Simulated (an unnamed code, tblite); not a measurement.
Removing an electron: Pt(allyl)Cl(PH3) (C3H8ClPPt). Charge 0, multiplicity 1. Geometry: B3LYP-D4/def2-SVP. The unnamed code, gas phase; energy differences of separate SCF runs; the oxidised species was run as a doublet alone.

```xyz
14

Pt    0.2982   -0.0735    0.4460
C     1.5900   -1.0727   -1.0101
C     0.7809   -0.0991   -1.6468
C    -0.6350   -0.1776   -1.5015
H     1.2578   -2.1146   -0.9472
H     2.6685   -0.9123   -0.9430
H     1.2372    0.8286   -2.0096
H    -1.1327   -1.1540   -1.5286
H    -1.2407    0.6584   -1.8632
Cl    1.5619   -0.4029    2.4412
P    -1.2713    0.9199    1.8170
H    -0.8202    2.0081    2.6010
H    -1.8233    0.1091    2.8382
H    -2.4716    1.4827    1.3066
```

In the def2 sets Pt takes a core potential; there is no spin–orbit coupling. The xTB rows come from tblite. Correlated methods freeze 13 core orbitals; core or outer-core shells of Pt are correlated, in sets that lack core-valence functions. The rows differ in basis, and correlated rows in double-zeta sets carry the largest basis error. In CCSD on the charge 1 doublet the largest single amplitude is 0.45, so its Hartree–Fock determinant may place the open shell otherwise than the density functionals do. HOMO above LUMO, or a gap near zero within one spin, warns that the state may not be the lowest or that an electron is smeared out.

Task: Estimate orbital energies and vertical ionisation energies at: GFN1-xTB; GFN2-xTB; PBE-D4/def2-TZVP; r2SCAN-D4/def2-TZVP; PBE0-D4/def2-TZVP; CCSD/def2-SVP; CCSD(T)/def2-SVP.

Result: 
| level | −HOMO (eV) | vertical IE (eV) | −LUMO (eV) | HOMO–LUMO gap (eV) | remarks |
| --- | --- | --- | --- | --- | --- |
| GFN1-xTB | 11.31 | 13.86 | 7.74 | 3.57 | – |
| GFN2-xTB | 9.61 | 12.34 | 7.00 | 2.61 | – |
| PBE-D4/def2-TZVP | 5.39 | 8.25 | 1.81 | 3.57 | gap within one spin near zero (+1 doublet) |
| r2SCAN-D4/def2-TZVP | 5.62 | 8.32 | 1.65 | 3.97 | – |
| PBE0-D4/def2-TZVP | 6.64 | 8.45 | 0.89 | 5.75 | – |
| CCSD/def2-SVP | – | 8.24 | – | – | large T1 (0.058) (+1 doublet) |
| CCSD(T)/def2-SVP | – | 8.25 | – | – | large T1 (0.058) (+1 doublet) |

Relaxing the oxidised species (B3LYP-D4/def2-SVP) changes its energy by -0.29 eV at PBE-D4/def2-TZVP, so the adiabatic ionisation energy to this nearest minimum is 7.96 eV. At PBE0-D4/def2-TZVP it is 8.12 eV.  Run but left out: HF/def2-SVP, MP2/def2-SVP (charge +1 doublet: a determinant that CCSD turns far, T1 0.058).  Raw xTB energy differences between charge states are shifted by several eV; the methods need an empirical correction for them.

Wall times with 14 atoms in the input: PBE-D4/def2-TZVP single point in the unnamed code (3 runs), 6 to 20 s each on 4 threads; PBE0-D4/def2-TZVP single point in the unnamed code (2 runs), 10 to 61 s each on 4 threads; r2SCAN-D4/def2-TZVP single point in the unnamed code (2 runs), 15 to 68 s each on 4 threads; CCSD(T)/def2-SVP single point in the unnamed code (2 runs), 89 s to 11 min each on 4 threads. They ran on Arm Neoverse N1. Each time covers all that its run computed. The hosts were shared, so the times are rough. The unnamed code was a development build.
